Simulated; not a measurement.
Series: metal phthalocyanines. Isolated molecules, 0 K electronic values unless said otherwise. Each species was relaxed from one start; no search for lower structures was made at this level. Multiplicities of some members were assumed. In the def2 sets, heavy atoms carry core potentials.

The HOMO–LUMO gap from two functionals at the same geometries (PBE-D3(BJ)/def2-SVP), both: PBE-D3(BJ)/def2-SVP and PBE0-D3(BJ)/def2-SVP.

```
species                                           PBE-D3(BJ)/def2-SVP (eV)
------------------------------------------------  ------------------------
Mg, multiplicity 1 (Mg phthalocyanine)                                1.42
Pd, multiplicity 1 (Pd phthalocyanine)                                1.54
titanyl, multiplicity 1 (titanyl phthalocyanine)                      1.41
F16, Zn (hexadecafluoro Zn phthalocyanine)                            1.31
```

Task: What does PBE0-D3(BJ)/def2-SVP give for each?

Result: 
- Mg, multiplicity 1 (Mg phthalocyanine): 2.33
- Pd, multiplicity 1 (Pd phthalocyanine): 2.47
- titanyl, multiplicity 1 (titanyl phthalocyanine): 2.32
- F16, Zn (hexadecafluoro Zn phthalocyanine): 2.25
Over these rows, drawn at random from the members with no instability flagged (it was tested for open shells, ions and some series alone), PBE minus PBE0-D3(BJ): mean -0.92 eV, from -0.95 eV to -0.90 eV.
